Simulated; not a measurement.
Ti XVII, 6 electrons, occupied as [He] 2s2 2p2. Method: scalar-relativistic Kohn-Sham, PBE, spin-polarised, spherical densities, finite nucleus; open shells are filled with parallel spins first; Fermi nuclear charge, rms radius 3.5921 fm; computed with a radial shooting solver on a logarithmic mesh with Libxc functionals.

Normalised radial functions P(r) = r R(r), r in bohr:

r         2p down
0.004521   0.0079
0.005477   0.0114
0.006637   0.0163
0.008042   0.0234
0.009744   0.0335
0.0119     0.0484
0.01442    0.0688
0.01747    0.0972
0.02117    0.1366
0.02565    0.1903
0.03133    0.2661
0.03796    0.3629
0.046      0.4878
0.05574    0.6446
0.06753    0.8346
0.08249    1.0639
0.09995    1.3033
0.1211     1.5409
0.1467     1.7463
0.1778     1.8827
0.2154     1.9120
0.2631     1.7980
0.3188     1.5492
0.3863     1.2009
0.4681     0.8203
0.5672     0.4811
0.6927     0.2263
0.8394     0.0869
1.017      0.0253

2p down (empty): eigenvalue -1069.6 eV, 0 radial nodes, <r> = 0.261 bohr, 90 % of the charge inside 0.422 bohr.

Timing: the calculation behind this needed 0.07 s (wall time) on one thread (processor not recorded).
